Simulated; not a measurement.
One composition, many first guesses: SiGeBr2. Multiplicity 1 throughout.

The numbers are results of PBE0-D3(BJ)/def2-TZVP, restricted as run, not measurements.

```tsv
	start	first stationary point	final structure	point group	ΔE (kcal/mol)
A	two intended bridges, planar ring	minimum	network as at the start; planar, 4 bonds (2 Br with 2 neighbours, 1 Ge with 2 neighbours, 1 Si with 2 neighbours)	C2v	50.8
B	one intended bridge	first-order saddle (Cs; mode on Si/Ge)	three-dimensional, 5 bonds (2 Br with 2 neighbours, 1 Ge with 3 neighbours, 1 Si with 3 neighbours)	Cs	0.0
C	cis-bent	first-order saddle (Cs; mode on Si)	three-dimensional, 5 bonds (2 Br with 2 neighbours, 1 Ge with 3 neighbours, 1 Si with 3 neighbours)	Cs	0.0
D	both ligands on one centre, atom Si1	minimum	network as at the start; planar, 3 bonds (2 Br with 1 neighbour, 1 Ge with 1 neighbour, 1 Si with 3 neighbours)	C2v	18.0
E	trans-bent	not proven a minimum	network as at the start; a trans-bent chain Br–Si–Ge–Br	Cs	30.2
F	two intended bridges, folded	minimum	three-dimensional, 5 bonds (2 Br with 2 neighbours, 1 Ge with 3 neighbours, 1 Si with 3 neighbours)	Cs	0.0
G	twisted	minimum	three-dimensional, 5 bonds (2 Br with 2 neighbours, 1 Ge with 3 neighbours, 1 Si with 3 neighbours)	Cs	0.0
```

A symmetric start tends to keep its symmetry and may stop on a saddle point; such points were followed down their imaginary modes. ΔE is the electronic energy of the final structure above the lowest one found. Bonds are judged by distance (1.2 times the sum of covalent radii, 1.32 for bridging hydrogen, 1.5 where pieces are held stiffly; atoms across a flat four-ring of two O, N, S or halogen bridges, and doubly bridged s-block atoms, are not joined). A few starts can't show that the lowest structure is among them.
